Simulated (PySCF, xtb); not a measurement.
C3H3ClF4, SMILES F[C@H](CCl)C(F)(F)F.

GFN2-xTB (xtb 6.7.1) at its own geometry gives an orbital gap of 6.72 eV and a dipole moment of 3.64 D.

The structure is a stationary point at r2SCAN-D4/def2-SVP. The structure was generated by enumeration; whether it is a known compound was not checked. One conformer was computed; it need not be the lowest.

Q: What does PBE0/def2-TZVP run with PySCF give? (Estimate from the structure and the level; the computed values follow.)

A: gap 9.19 eV (levels -8.86 and 0.33 eV), dipole 2.99 D.
